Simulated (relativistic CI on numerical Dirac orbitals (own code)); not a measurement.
# Lr59+: q coefficients and field-shift factors

Method of calculation: Dirac-Coulomb-Breit CI, orbitals from a KLI potential per configuration, derivatives by finite differences, unscaled Slater integrals, QED left out (own radial code, finite nucleus).

Configuration list (outside the closed core [Ar] 3d10): 4s2.4p6.4d8, 4s2.4p6.4d7.4f, 4s2.4p5.4d9, 4s2.4p4.4d10, 4s2.4p5.4d8.4f, 4s.4p6.4d9, 4s.4p6.4d8.4f, 4p6.4d10. Levels of other configurations are missing.

With x = (α/α₀)² − 1 an excitation energy changes as ω = ω₀ + qx; K = 2q/ω₀ is the relative enhancement. Terms are leading LS components, so labels can repeat. The field-shift factor is F = δν/δ⟨r²⟩ for the transition from the lowest level.

Lowest level 4s2.4p6.4d8 3F_4.

```csv
Level,ω₀ (cm⁻¹),q (cm⁻¹),K,F (GHz/fm²)
4s2.4p6.4d8 1D_2,45397,1420,0.0626,-1.76
4s2.4p6.4d8 1S_0,156008,8208,0.105,3.08
4s2.4p6.4d8 3F_3,787774,837500,2.13,122
4s2.4p6.4d8 3P_2,837757,839300,2,122
4s2.4p6.4d8 3P_1,861071,840900,1.95,125
4s2.4p6.4d8 1G_4,863872,834200,1.93,125
4s2.4p6.4d8 3F_2,1614587,1.677e+06,2.08,243
4s2.4p6.4d8 3P_0,1740770,1.677e+06,1.93,249
4s2.4p6.4d7.4f 3G°_4,2674047,23470,0.0176,229
4s2.4p6.4d7.4f 5G°_5,2694876,30480,0.0226,231
4s2.4p6.4d7.4f 3F°_3,2705562,37200,0.0275,230
4s2.4p6.4d7.4f 3P°_2,2709458,26670,0.0197,229
4s2.4p6.4d7.4f 3F°_2,2722254,30120,0.0221,227
```

At this charge energies of transitions that change n are usually good to better than 1 %, and those within a shell (Δn = 0) to a few per cent.
